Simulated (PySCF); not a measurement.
# Löwdin shares of the frontier orbitals

ZnBr2(NMe3)2, C₆H₁₈Br₂N₂Zn (singlet state).
Geometry (PBE0-D3(BJ)/def2-SVP, Å), atoms numbered from 1 in this order:
```
atom  x, y, z in Å
Zn1    0.808    0.026    0.818
Br2   -0.011    0.056    3.035
Br3    3.030    0.012    0.021
N4     0.006    1.818   -0.029
C5    -1.426    1.938    0.239
C6     0.743    2.865    0.689
C7     0.289    1.894   -1.460
H8    -1.806    2.930   -0.066
H9    -1.608    1.786    1.313
H10   -1.976    1.169   -0.321
H11    0.550    2.771    1.766
H12    1.820    2.736    0.512
H13    0.431    3.869    0.344
H14    1.359    1.706   -1.629
H15   -0.289    1.129   -1.997
H16    0.017    2.885   -1.868
N17   -0.005   -1.794    0.042
C18    0.296   -1.947   -1.380
C19    0.708   -2.813    0.822
C20   -1.441   -1.881    0.296
H21    0.016   -2.954   -1.740
H22    1.371   -1.781   -1.543
H23   -0.264   -1.202   -1.963
H24    1.789   -2.706    0.653
H25    0.503   -2.660    1.890
H26    0.387   -3.829    0.525
H27   -1.635   -1.675    1.358
H28   -1.974   -1.133   -0.309
H29   -1.833   -2.882    0.033
```

Computed, not measured: PySCF 2.14.0, density-fitted response routines, TDDFT CAM-B3LYP/def2-SVPD, vertical, gas phase, core orbitals frozen in the response. The CAM-B3LYP/def2-SVPD calculation is non-relativistic and has no spin–orbit coupling, an omission that weighs most on bromine.

Kohn–Sham orbitals with the atoms that hold most of them (Löwdin shares over 4%, at most four atoms; ? is withheld):

| orbital | ε (eV) | atoms |
| --- | --- | --- |
| LUMO+2 | 1.43 | Br3 7%, Br2 7%, H21 7%, H8 7% |
| LUMO+1 | 1.36 | Br3 22%, Br2 21%, Zn1 18% |
| LUMO | 0.69 | ? |
| HOMO | ? | Br2 47%, Br3 46% |
| HOMO-1 | -8.43 | ? |
| HOMO-2 | -8.48 | Br3 42%, Br2 41% |
| HOMO-3 | -8.59 | Br3 43%, Br2 41% |

(1) Which atoms hold the HOMO-1, and with what shares?

(2) Which atoms hold the LUMO, and with what shares?

(3) What is the HOMO energy, and the HOMO–LUMO gap?

Results:

(1) Br2 (bonded to Zn) 46%; Br3 (bonded to Zn) 43%.

(2) C7 (bonded to N and 3 H) 8%; C20 (bonded to N and 3 H) 8%; C5 (bonded to N and 3 H) 8%; C18 (bonded to N and 3 H) 8%.

(3) ε(HOMO) = -8.31 eV; the gap is 9.01 eV (0.3309 hartree).

Question: The HOMO–LUMO gap is 9.01 eV. Where does the response calculation put the lowest singlet, and from which orbitals?

Answer: S1 is at 6.47 eV (f = 0.058), 2.53 eV below the gap, made of HOMO→LUMO (48%), HOMO→LUMO+1 (34%). 

For S1 the Löwdin share of zinc is at most 4% in HOMO and at most 8% in LUMO.

Next come S2 at 6.56 eV (f 0.0000), HOMO-1→LUMO (46%), HOMO-1→LUMO+1 (36%); S3 at 6.65 eV (f 0.137), HOMO-2→LUMO (46%), HOMO-2→LUMO+1 (32%), HOMO→LUMO+3 (9%); S4 at 6.74 eV (f 0.141), HOMO-3→LUMO (46%), HOMO-3→LUMO+1 (32%), HOMO-1→LUMO+3 (12%); S5 at 7.30 eV (f 0.0003), HOMO-5→LUMO (34%), HOMO-2→LUMO (24%), HOMO-2→LUMO+1 (11%).

Löwdin shares depend on the basis, the more so with diffuse functions.

Time: 7.4 min wall, 15 min CPU (grids of density and orbitals included); peak memory 4.3 GiB. Hardware: 2 threads of an Intel Xeon Platinum 8259CL at 2.50 GHz, shared host.
